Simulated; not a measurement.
**Which isomer of CH4GeO gives these data?**

These gas-phase data were calculated for one isomer of CH4GeO at PBE0-D3(BJ)/pcseg-1 (harmonic, unscaled wavenumbers; equilibrium rotational constants with average atomic masses):

| Item | Value |
| --- | --- |
| rotational constants | 12.05, 7.148, 4.617 GHz |
| all wavenumbers above 1500 cm⁻¹ | 3825, 3162, 3133, 3035 |
| dipole moment | 2.01 D (PBE0/def2-TZVPD) |

Candidates:

(1) `[CH3][Ge][OH]`, a singlet
(2) `C[O][GeH]`, a singlet

Which candidate do the data belong to?

Candidate (1). The band at 3825 cm⁻¹ lies where the O–H stretch is expected; (2) has no mode between 3300 and 4000 cm⁻¹.

The same quantities for all candidates:

|  | rotational constants (GHz) | wavenumbers above 1500 cm⁻¹ | dipole (D) | E above the lowest, PBE0-D3(BJ)/pcseg-1 (kcal/mol) |
| --- | --- | --- | --- | --- |
| (1) | 12.05, 7.148, 4.617 | 3825, 3162, 3133, 3035 | 2.01 | 0.0 |
| (2) | 44.39, 3.879, 3.649 | 3133, 3120, 3026, 1821 | 0.93 | 18.2 |

Harmonic stretches to hydrogen usually lie a few per cent above observed fundamentals. Each candidate is one conformer. Programs: an electronic-structure code.

Timing: 6 timed runs behind this (inputs of 7 atoms) took 6 to 77 s of wall time each (median 16 s), on one thread of AMD EPYC 7R43 (Zen 3). Launch command: `dft run input.yaml --threads 1 --pin off --max-ram 2610MiB --events-out events.jsonl --progress --plain --runs-dir runs`. The hosts were shared, so the times are rough. The program was a development build.
